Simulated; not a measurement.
Spin states of [BrGe]+, started from a rough xTB geometry. Each multiplicity (1, 3) was relaxed separately, from its own r2SCANh/def2-TZVP geometry; that of the singlet:

```xyz
2

Ge     0.0655    -0.0501    -1.0967
Br    -0.0655     0.0501     1.0967
```

Charge 1. Energies are electronic, without zero-point terms. Only these multiplicities were tried. The multiplicity alone is fixed; the spatial state is the one that the search reached.

Problem. Which multiplicity is lowest with frozen-core CCSD(T)/def2-TZVP (restricted for the singlet, unrestricted otherwise), and by how much?

Solution. Singlet < triplet. The singlet lies lowest; the triplet follows 83.6 kcal/mol above it.

| state | ΔE (kcal/mol) | <S²> of the reference | point group | bonding | Hessian |
|---|---|---|---|---|---|
| singlet | 0.0 | 0.00 | C∞v | same bonds | minimum |
| triplet | 83.6 | 2.04 | C∞v | same bonds | minimum |

- singlet: Distances (Å): Ge1–Br2 2.204.
- triplet: Bonds (Å): Ge1–Br2 2.296.
